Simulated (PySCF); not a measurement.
PySCF job for Ti(OH)3 (H3O3Ti), SMILES [OH][Ti+]([OH])[OH], charge +1, multiplicity 1, B3LYP/def2-TZVPD. Geometry: PBE0-D3(BJ)/def2-SVP. The spin state was assumed, not searched. The isomer is the one that the SMILES or the coordinates give; other isomers of the formula were not compared. One conformer was computed; it need not be the lowest.

```python
import numpy as np
from pyscf import gto, scf, dft, lo
from pyscf.data import radii
from pyscf.prop.polarizability import rks as pol

mol = gto.M(
    atom='''
    Ti   -0.00000000   -0.00000000   -0.26229787
    O    -1.30223281    1.02821703    0.16655935
    H    -1.71594367    1.79579013    0.59104290
    O     1.54157848    0.61365819    0.16655935
    H     2.41317170    0.58815574    0.59104290
    O    -0.23934565   -1.64187522    0.16655935
    H    -0.69722804   -2.38394586    0.59104291
    ''',
    basis='def2-TZVPD',
    charge=1,
    spin=0,
    symmetry=True,
    max_memory=1600,
    verbose=4,
)
mf = dft.RKS(mol, xc='b3lyp').density_fit(auxbasis='def2-universal-jkfit')
mf.grids.level = 3
mf.conv_tol = 1e-10
mf.max_cycle = 100
mf.kernel()
mf.analyze()

# [left out here: the lines that compute and print the populations, bond orders and multipoles]
```

Output:

```
PySCF version 2.14.0

[INPUT] verbose = 4
[INPUT] num. atoms = 7
[INPUT] num. electrons = 48
[INPUT] charge = 1
[INPUT] spin (= nelec alpha-beta = 2S) = 0
[INPUT] symmetry True subgroup None
[INPUT] Mole.unit = angstrom
[INPUT] Symbol           X                Y                Z      unit          X                Y                Z       unit  Magmom
[INPUT]  1 Ti     0.000000000000   0.000000000000  -0.262297870000 AA    0.000000000000   0.000000000000  -0.495671137357 Bohr   0.0
[INPUT]  2 O     -1.302232810000   1.028217030000   0.166559350000 AA   -2.460863361323   1.943048583314   0.314751554986 Bohr   0.0
[INPUT]  3 H     -1.715943670000   1.795790130000   0.591042900000 AA   -3.242663581481   3.393551522897   1.116909208869 Bohr   0.0
[INPUT]  4 O      1.541578480000   0.613658190000   0.166559350000 AA    2.913161126723   1.159645913196   0.314751554986 Bohr   0.0
[INPUT]  5 H      2.413171700000   0.588155740000   0.591042900000 AA    4.560233604551   1.111453267191   1.116909208869 Bohr   0.0
[INPUT]  6 O     -0.239345650000  -1.641875220000   0.166559350000 AA   -0.452297727606  -3.102694496510   0.314751554986 Bohr   0.0
[INPUT]  7 H     -0.697228040000  -2.383945860000   0.591042910000 AA   -1.317570041967  -4.505004771191   1.116909227766 Bohr   0.0

nuclear repulsion = 232.164466432804
point group symmetry = C3, use subgroup C1
symmetry origin: [ 5.78487587e-09  3.85658399e-10 -1.15697518e-09]
symmetry axis x: [9.92647708e-01 1.21039366e-01 2.94279288e-10]
symmetry axis y: [-1.21039366e-01  9.92647708e-01 -4.98259255e-10]
symmetry axis z: [-3.52424636e-10  4.58976465e-10  1.00000000e+00]
num. orbitals of irrep A = 195
number of shells = 73
number of NR pGTOs = 293
number of NR cGTOs = 195
basis = def2-TZVPD
ecp = {}


[settings echo left out]
init E= -1077.22983068723
  HOMO = -0.480816322543121  LUMO = -0.163138693533632  gap/eV = 8.64445
cycle= 1 E= -1076.42991476529  delta_E=  0.8  |g|= 1.69  |ddm|= 2.51
[...]
MO #138 energy= 2.39917512769208   occ= 0
MO #139 energy= 2.56361284608418   occ= 0
MO #140 energy= 2.60621278402759   occ= 0
MO #141 energy= 2.6062143070871    occ= 0
MO #142 energy= 2.63004909222221   occ= 0
MO #143 energy= 2.67540457266871   occ= 0
MO #144 energy= 2.67540764572262   occ= 0
MO #145 energy= 2.7287509259671    occ= 0
MO #146 energy= 2.73159998953224   occ= 0
MO #147 energy= 2.73160226722838   occ= 0
MO #148 energy= 2.9776420399862    occ= 0
MO #149 energy= 2.97764630061254   occ= 0
MO #150 energy= 2.98363148731812   occ= 0
MO #151 energy= 3.57939191740846   occ= 0
MO #152 energy= 3.63863130334922   occ= 0
MO #153 energy= 3.63863229060701   occ= 0
MO #154 energy= 3.90193929204684   occ= 0
MO #155 energy= 3.90194032829786   occ= 0
MO #156 energy= 3.93410270175282   occ= 0
MO #157 energy= 4.89133900025535   occ= 0
MO #158 energy= 4.89357342217776   occ= 0
MO #159 energy= 4.89358502960163   occ= 0
MO #160 energy= 4.89622561563879   occ= 0
MO #161 energy= 4.89624168325897   occ= 0
MO #162 energy= 4.89891781531453   occ= 0
MO #163 energy= 4.9131887821518    occ= 0
MO #164 energy= 4.94657184183291   occ= 0
MO #165 energy= 4.9465740260589    occ= 0
MO #166 energy= 4.98613868726981   occ= 0
MO #167 energy= 4.99415638100532   occ= 0
MO #168 energy= 4.9941607067854    occ= 0
MO #169 energy= 5.27063490582152   occ= 0
MO #170 energy= 5.27064441413494   occ= 0
MO #171 energy= 5.27270488011794   occ= 0
MO #172 energy= 5.47114803606241   occ= 0
MO #173 energy= 5.47114926617425   occ= 0
MO #174 energy= 5.53605709847723   occ= 0
MO #175 energy= 6.14173054675516   occ= 0
MO #176 energy= 6.14174360286012   occ= 0
MO #177 energy= 6.14847201907546   occ= 0
MO #178 energy= 6.16531611168969   occ= 0
MO #179 energy= 6.17320380185085   occ= 0
MO #180 energy= 6.17321384400937   occ= 0
MO #181 energy= 6.21102223989895   occ= 0
MO #182 energy= 6.21105044634378   occ= 0
MO #183 energy= 6.24432687922414   occ= 0
MO #184 energy= 6.35866949208464   occ= 0
MO #185 energy= 6.37639239600702   occ= 0
MO #186 energy= 6.3763952838401    occ= 0
MO #187 energy= 6.49571272893142   occ= 0
MO #188 energy= 6.57933136245382   occ= 0
MO #189 energy= 6.57935089028497   occ= 0
MO #190 energy= 6.92543186931199   occ= 0
MO #191 energy= 7.05912329676708   occ= 0
MO #192 energy= 7.05914142711239   occ= 0
MO #193 energy= 43.6880084367711   occ= 0
MO #194 energy= 43.7113049285426   occ= 0
MO #195 energy= 43.7113061998978   occ= 0
 ** Mulliken pop on meta-lowdin orthogonal AOs  **
 ** Mulliken pop  **
pop of  0 Ti 1s           2.00000
pop of  0 Ti 2s           1.99984
pop of  0 Ti 3s           1.99971
pop of  0 Ti 4s           0.18866
pop of  0 Ti 5s           0.00106
pop of  0 Ti 6s           0.00030
pop of  0 Ti 2px          1.99996
pop of  0 Ti 2py          1.99996
pop of  0 Ti 2pz          1.99997
pop of  0 Ti 3px          1.99832
pop of  0 Ti 3py          1.99832
pop of  0 Ti 3pz          1.99932
pop of  0 Ti 4px          0.00376
pop of  0 Ti 4py          0.00376
pop of  0 Ti 4pz          0.00450
pop of  0 Ti 5px          0.00141
pop of  0 Ti 5py          0.00141
pop of  0 Ti 5pz          0.00119
pop of  0 Ti 6px          0.00057
pop of  0 Ti 6py          0.00057
pop of  0 Ti 6pz          0.00037
pop of  0 Ti 3dxy         0.52279
pop of  0 Ti 3dyz         0.46036
pop of  0 Ti 3dz^2        0.25039
pop of  0 Ti 3dxz         0.46036
pop of  0 Ti 3dx2-y2      0.52279
pop of  0 Ti 4dxy         0.00103
pop of  0 Ti 4dyz         0.00070
pop of  0 Ti 4dz^2        0.00082
pop of  0 Ti 4dxz         0.00070
pop of  0 Ti 4dx2-y2      0.00103
pop of  0 Ti 5dxy         0.00066
pop of  0 Ti 5dyz         0.00038
pop of  0 Ti 5dz^2        0.00026
pop of  0 Ti 5dxz         0.00038
pop of  0 Ti 5dx2-y2      0.00066
pop of  0 Ti 6dxy         0.00041
pop of  0 Ti 6dyz         0.00017
pop of  0 Ti 6dz^2        0.00023
pop of  0 Ti 6dxz         0.00017
pop of  0 Ti 6dx2-y2      0.00041
pop of  0 Ti 4f-3         0.00112
pop of  0 Ti 4f-2         0.00112
pop of  0 Ti 4f-1         0.00043
pop of  0 Ti 4f+0         0.00048
pop of  0 Ti 4f+1         0.00043
pop of  0 Ti 4f+2         0.00112
pop of  0 Ti 4f+3         0.00213
pop of  1 O 1s            1.99994
pop of  1 O 2s            1.65589
pop of  1 O 3s            0.00304
pop of  1 O 4s            0.00072
pop of  1 O 5s            0.00026
pop of  1 O 6s            0.00009
pop of  1 O 2px           1.65649
pop of  1 O 2py           1.58851
pop of  1 O 2pz           1.66915
pop of  1 O 3px           0.00247
pop of  1 O 3py           0.00306
pop of  1 O 3pz           0.00266
pop of  1 O 4px           0.00062
pop of  1 O 4py           0.00091
pop of  1 O 4pz           0.00055
pop of  1 O 5px           0.00040
pop of  1 O 5py           0.00041
pop of  1 O 5pz           0.00037
pop of  1 O 3dxy          0.00141
pop of  1 O 3dyz          0.00129
pop of  1 O 3dz^2         0.00029
pop of  1 O 3dxz          0.00084
pop of  1 O 3dx2-y2       0.00094
pop of  1 O 4dxy          0.00024
pop of  1 O 4dyz          0.00019
pop of  1 O 4dz^2         0.00013
pop of  1 O 4dxz          0.00031
pop of  1 O 4dx2-y2       0.00028
pop of  1 O 5dxy          0.00042
pop of  1 O 5dyz          0.00037
pop of  1 O 5dz^2         0.00017
pop of  1 O 5dxz          0.00031
pop of  1 O 5dx2-y2       0.00043
pop of  1 O 4f-3          0.00015
pop of  1 O 4f-2          0.00036
pop of  1 O 4f-1          0.00010
pop of  1 O 4f+0          0.00018
pop of  1 O 4f+1          0.00006
pop of  1 O 4f+2          0.00016
pop of  1 O 4f+3          0.00036
pop of  2 H 1s            0.57409
pop of  2 H 2s            0.00874
pop of  2 H 3s            0.00706
pop of  2 H 2px           0.00118
pop of  2 H 2py           0.00103
pop of  2 H 2pz           0.00110
pop of  2 H 3px           0.00026
pop of  2 H 3py           0.00029
pop of  2 H 3pz           0.00020
pop of  3 O 1s            1.99994
pop of  3 O 2s            1.65589
pop of  3 O 3s            0.00304
pop of  3 O 4s            0.00072
pop of  3 O 5s            0.00026
pop of  3 O 6s            0.00009
pop of  3 O 2px           1.47341
pop of  3 O 2py           1.77159
pop of  3 O 2pz           1.66915
pop of  3 O 3px           0.00277
pop of  3 O 3py           0.00277
pop of  3 O 3pz           0.00266
pop of  3 O 4px           0.00099
pop of  3 O 4py           0.00054
pop of  3 O 4pz           0.00055
pop of  3 O 5px           0.00039
pop of  3 O 5py           0.00043
pop of  3 O 5pz           0.00037
pop of  3 O 3dxy          0.00046
pop of  3 O 3dyz          0.00048
pop of  3 O 3dz^2         0.00029
pop of  3 O 3dxz          0.00164
pop of  3 O 3dx2-y2       0.00188
pop of  3 O 4dxy          0.00022
pop of  3 O 4dyz          0.00024
pop of  3 O 4dz^2         0.00013
pop of  3 O 4dxz          0.00025
pop of  3 O 4dx2-y2       0.00030
pop of  3 O 5dxy          0.00027
pop of  3 O 5dyz          0.00020
pop of  3 O 5dz^2         0.00017
pop of  3 O 5dxz          0.00049
pop of  3 O 5dx2-y2       0.00059
pop of  3 O 4f-3          0.00015
pop of  3 O 4f-2          0.00008
pop of  3 O 4f-1          0.00000
pop of  3 O 4f+0          0.00018
pop of  3 O 4f+1          0.00016
pop of  3 O 4f+2          0.00044
pop of  3 O 4f+3          0.00036
pop of  4 H 1s            0.57409
pop of  4 H 2s            0.00874
pop of  4 H 3s            0.00706
pop of  4 H 2px           0.00084
pop of  4 H 2py           0.00138
pop of  4 H 2pz           0.00110
pop of  4 H 3px           0.00031
pop of  4 H 3py           0.00023
pop of  4 H 3pz           0.00020
pop of  5 O 1s            1.99994
pop of  5 O 2s            1.65589
pop of  5 O 3s            0.00304
pop of  5 O 4s            0.00072
pop of  5 O 5s            0.00026
pop of  5 O 6s            0.00009
pop of  5 O 2px           1.73760
pop of  5 O 2py           1.50740
pop of  5 O 2pz           1.66915
pop of  5 O 3px           0.00306
pop of  5 O 3py           0.00247
pop of  5 O 3pz           0.00266
pop of  5 O 4px           0.00068
pop of  5 O 4py           0.00084
pop of  5 O 4pz           0.00055
pop of  5 O 5px           0.00043
pop of  5 O 5py           0.00038
pop of  5 O 5pz           0.00037
pop of  5 O 3dxy          0.00164
pop of  5 O 3dyz          0.00141
pop of  5 O 3dz^2         0.00029
pop of  5 O 3dxz          0.00071
pop of  5 O 3dx2-y2       0.00070
pop of  5 O 4dxy          0.00032
pop of  5 O 4dyz          0.00031
pop of  5 O 4dz^2         0.00013
pop of  5 O 4dxz          0.00018
pop of  5 O 4dx2-y2       0.00020
pop of  5 O 5dxy          0.00059
pop of  5 O 5dyz          0.00046
pop of  5 O 5dz^2         0.00017
pop of  5 O 5dxz          0.00023
pop of  5 O 5dx2-y2       0.00026
pop of  5 O 4f-3          0.00015
pop of  5 O 4f-2          0.00034
pop of  5 O 4f-1          0.00014
pop of  5 O 4f+0          0.00018
pop of  5 O 4f+1          0.00002
pop of  5 O 4f+2          0.00018
pop of  5 O 4f+3          0.00036
pop of  6 H 1s            0.57409
pop of  6 H 2s            0.00874
pop of  6 H 3s            0.00706
pop of  6 H 2px           0.00130
pop of  6 H 2py           0.00091
pop of  6 H 2pz           0.00110
pop of  6 H 3px           0.00024
pop of  6 H 3py           0.00030
pop of  6 H 3pz           0.00020
 [note: PySCF takes these on meta-Lowdin orbitals]
 ** Mulliken atomic charges  **
charge of    0Ti =      1.56551
charge of    1O =     -0.59456
charge of    2H =      0.40606
charge of    3O =     -0.59456
charge of    4H =      0.40606
charge of    5O =     -0.59456
charge of    6H =      0.40606

WARN: System has nonzero charge 1; the dipole moment is origin-dependent.
Location of origin: [0. 0. 0.]

Dipole moment(X, Y, Z, Debye): -0.00001,  0.00003, -0.38964
Mulliken charges [ 2.0147 -0.6824  0.3442 -0.6824  0.3442 -0.6824  0.3442] spin [0. 0. 0. 0. 0. 0. 0.]
lowdin charges [ 1.2793 -0.1927  0.0995 -0.1927  0.0995 -0.1927  0.0995] spin [0. 0. 0. 0. 0. 0. 0.]
meta_lowdin charges [ 1.5655 -0.5946  0.4061 -0.5946  0.4061 -0.5946  0.4061] spin [0. 0. 0. 0. 0. 0. 0.]
IAO charges [ 1.5897 -0.6197  0.4231 -0.6197  0.4231 -0.6197  0.4231] spin [0. 0. 0. 0. 0. 0. 0.]
bond order Ti1-O2: Mayer 1.021, Wiberg (Lowdin) 1.888
bond order Ti1-H3: Mayer 0.035, Wiberg (Lowdin) 0.126
bond order O2-H3: Mayer 0.856, Wiberg (Lowdin) 1.203
bond order Ti1-O4: Mayer 1.021, Wiberg (Lowdin) 1.888
bond order O2-O4: Mayer 0.091, Wiberg (Lowdin) 0.167
bond order Ti1-H5: Mayer 0.035, Wiberg (Lowdin) 0.126
bond order O4-H5: Mayer 0.856, Wiberg (Lowdin) 1.203
bond order Ti1-O6: Mayer 1.021, Wiberg (Lowdin) 1.888
bond order O2-O6: Mayer 0.091, Wiberg (Lowdin) 0.167
bond order O4-O6: Mayer 0.091, Wiberg (Lowdin) 0.167
bond order Ti1-H7: Mayer 0.035, Wiberg (Lowdin) 0.126
bond order O6-H7: Mayer 0.856, Wiberg (Lowdin) 1.203
dipole / D [-0.      0.     -0.3896] traceless quadrupole (Buckingham) / D A [[ 2.0934 -0.     -0.    ]
 [-0.      2.0934  0.    ]
 [-0.      0.     -4.1867]]
ESP charges [ 2.1603 -0.9604  0.5757 -0.97    0.5821 -0.9659  0.5782]
Isotropic polarizability 40.0933862436
Polarizability anisotropy 21.8183155596
```

Self-consistency was reached.
